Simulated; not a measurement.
Results of a calculation; reference values are marked as such.
Lr57+, 46 electrons, occupied as [Kr] 4d10 (the NIST ground configuration). Code: a radial shooting solver on a logarithmic mesh with Libxc functionals. Model: Dirac Kohn-Sham, LB94 model potential, spin-unpolarised, spherical densities, finite nucleus; Fermi nuclear charge, rms radius 5.95 fm (estimated from 0.836 A^(1/3) + 0.57 fm).

Spin-orbit splittings of the eigenvalues, e(l+1/2) - e(l-1/2), with zeta = 2 splitting/(2l+1) and mean radii in bohr:

shell,occ.,splitting (eV),zeta (eV),<r> j=l-1/2,<r> j=l+1/2
2p,6,6880,4586,0.03723,0.04909
3p,6,1657,1105,0.1139,0.1342
3d,10,311.7,124.7,0.1150,0.1208
4p,6,530.6,353.7,0.2460,0.2782
4d,10,99.96,39.99,0.2657,0.2741
5p,0,226.5,151.0,0.4370,0.4785

Run time: the run behind this needed 0.14 s of wall time on one thread (processor not recorded).
